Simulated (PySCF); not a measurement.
Electron correlation in Pu⁸²⁺ (plutonium, charge +82)

[Ne] 3s2, closed-shell 1S. All numbers are calculated (PySCF 2.14, the spin-free X2C one-electron Hamiltonian (Gaussian nucleus), in an uncontracted even-tempered set (16 s from 31 bohr⁻², ratio 2.5; 13 p from 40 bohr⁻², ratio 2.5; 4 d from 140 bohr⁻², ratio 2.7; 4 f from 220 bohr⁻², ratio 2.7)). Frozen: 1s2; 10 electrons correlated; the 18 highest virtual orbitals of each spin left out.

```csv
level,correlation energy (mhartree)
CCSD,-507.30
(T),-0.14
CCSD(T),-507.44
```

Diagnostics: T1 = 4.9e-05, D1 = 0.0002, largest double amplitude 0.017.

**Question.** Is a single reference adequate?

**Answer.** Yes, within this model without spin-orbit coupling: T1 lies below 0.03 and no double amplitude reaches 0.07.

At this charge the one-electron X2C treatment keeps the bare 1/r₁₂, with no two-electron picture change or Breit term. The effect here is smaller than on the frozen 1s shell; and a scalar Hamiltonian misses the large spin-orbit splitting of the p shells.
